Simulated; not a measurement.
Values are calculated unless marked as measured or tabulated.
Sm I, 62 electrons, occupied as [Xe] 4f6 6s2 (the NIST ground configuration). Level of theory: Dirac Kohn-Sham, HCTH/407, spin-unpolarised, spherical densities, point nucleus; open shells are shared between the two j in proportion to 2j + 1 (a radial shooting solver on a logarithmic mesh with Libxc functionals).

Normalised radial functions P(r) = r R(r) (large component), r in bohr:

r,4d5/2,4f5/2
0.002062,0.0000,0.0000
0.0024,0.0001,0.0000
0.002817,0.0001,0.0000
0.003279,0.0002,0.0000
0.003848,0.0002,0.0000
0.00448,0.0004,0.0000
0.005257,0.0006,0.0000
0.00612,0.0009,0.0000
0.007124,0.0015,0.0000
0.008361,0.0023,0.0000
0.009733,0.0035,0.0000
0.01142,0.0054,0.0000
0.0133,0.0082,0.0001
0.0156,0.0125,0.0001
0.01817,0.0187,0.0002
0.02132,0.0282,0.0004
0.02482,0.0413,0.0007
0.02912,0.0611,0.0012
0.0339,0.0873,0.0021
0.03979,0.1252,0.0036
0.04632,0.1733,0.0060
0.05392,0.2351,0.0098
0.06328,0.3161,0.0163
0.07367,0.4073,0.0260
0.08645,0.5138,0.0417
0.1006,0.6160,0.0640
0.1181,0.7092,0.0982
0.1375,0.7639,0.1437
0.1613,0.7604,0.2086
0.1878,0.6756,0.2883
0.2204,0.4835,0.3919
0.2566,0.2028,0.5063
0.2987,-0.1536,0.6304
0.3506,-0.5639,0.7613
0.4081,-0.9269,0.8733
0.4789,-1.2126,0.9632
0.5575,-1.3451,1.0101
0.6543,-1.3227,1.0124
0.7617,-1.1700,0.9713
0.8939,-0.9243,0.8907
1.041,-0.6682,0.7904
1.221,-0.4258,0.6725
1.422,-0.2484,0.5580
1.668,-0.1239,0.4426
1.942,-0.0558,0.3431
2.261,-0.0216,0.2569
2.653,-0.0066,0.1831
3.089,-0.0018,0.1292
3.625,-0.0003,0.0874
4.22,-0.0001,0.0585
4.952,0.0000,0.0364
5.765,0.0000,0.0220
6.765,0.0000,0.0125
7.876,0.0000,0.0069
9.242,0.0000,0.0033
10.76,0.0000,0.0014
12.63,0.0000,0.0005
14.7,0.0000,0.0002

4d5/2: eigenvalue -127.83 eV, 1 radial node at r = 0.281 bohr, <r> = 0.674 bohr, 90 % of the charge inside 1.01 bohr. 4f5/2: eigenvalue -3.474 eV, 0 radial nodes, <r> = 0.987 bohr, 90 % of the charge inside 1.73 bohr.

The run behind this needed 0.23 s of wall time on one thread of Arm Neoverse N1. The host was shared with other jobs.
